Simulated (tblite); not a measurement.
Species: C6H8FO2 (doublet state).
Atom-mapped SMILES: `[H]/[C:1]=[C:2](/[CH2:3][F:4])[CH2:5][O:6][C:7]([CH3:8])=[O:9]` (hydrogens: H10 on C1; H11, H12 on C3; H13, H14 on C5; H15, H16, H17 on C8)

Geometry (GFN2-xTB, Å), atoms numbered from 1 in this order:
```
atom  x, y, z in Å
C1    -1.8402    0.8544    1.1228
C2    -1.5308    0.1093    0.1133
C3    -2.2024   -1.2061   -0.1964
F4    -2.6609   -1.2228   -1.4942
C5    -0.3763    0.4467   -0.8469
O6     0.8383   -0.1115   -0.3687
C7     1.5144    0.5923    0.5526
C8     2.7700   -0.1269    0.9628
O9     1.1530    1.6586    0.9718
H10   -1.5190    1.7635    1.5721
H11   -1.4859   -2.0320   -0.1104
H12   -3.0650   -1.3756    0.4526
H13   -0.5630   -0.0102   -1.8194
H14   -0.2732    1.5319   -0.9345
H15    2.7803   -0.2380    2.0444
H16    2.8239   -1.0978    0.4814
H17    3.6299    0.4762    0.6800
```

Structure optimised with GFN2-xTB, isolated species. This method treats the open shell by occupation alone, without spin polarisation.

Take the most abundant isotopes and a rigid rotor. The values belong to one conformer with, in the numbering `[H]/[C:1]=[C:2](/[CH2:3][F:4])[CH2:5][O:6][C:7]([CH3:8])=[O:9]`, C1–C2–C3–F4 127°, C1–C2–C5–O6 89°, C2–C5–O6–C7 -84°, C5–O6–C7–C8 180°.

Give the principal moments of inertia and the rotational constants in cm⁻¹.

Ia = 149.58, Ib = 568.11, Ic = 637.38 u·Å²; 505379 MHz·u·Å²/I gives 3379, 889.6 and 792.9 MHz, that is A = 0.11270, B = 0.02967, C = 0.02645 cm⁻¹.

What kind of rotor is it?

A near-prolate asymmetric top. Ray's parameter κ = (2B − A − C)/(A − C) = -0.925; −1 is the prolate and +1 the oblate limit.

What does the inertial defect say?

Not planar: Δ = Ic − Ia − Ib = -80.31 u·Å². For a rigid frame Δ = −2 Σ m c², so Σ m c² = 40.15 u·Å² lies off the ab plane: 11.77 from hydrogen and 28.39 from heavier atoms. The atom farthest from that plane is 1.68 Å away.

Give the other two planar moments, Paa and Pbb, and the rms extents of the mass along the axes.

Paa = Σ m a² = (Ib + Ic − Ia)/2 = 527.95 and Pbb = Σ m b² = (Ia + Ic − Ib)/2 = 109.43 u·Å². With the mass M = 131.05 u, the rms extents √(P/M) along a, b and c are 2.01, 0.91, 0.55 Å.

Where do the levels up to J = 2 lie, in MHz?

Above 0(0,0):
J = 1: 1(0,1) 1682, 1(1,1) 4171, 1(1,0) 4268
J = 2: 2(0,2) 5045, 2(1,2) 7440, 2(1,1) 7730, 2(2,1) 15197, 2(2,0) 15199
The levels of one J sum to (2J + 1)J(J + 1)(A + B + C)/3.

For this open shell read J as N, the rotation without spin; fine and hyperfine splittings come on top. Its lowest GFN2-xTB frequency is 19i cm⁻¹, too small to tell a flat minimum from a shallow saddle. No vibrational averaging or centrifugal distortion is included, and the geometry carries the error of its method.

The run took 1.7 s wall on Arm Neoverse N1, one thread, shared host. These figures are those of the optimisation.

All values are computed, not measured.
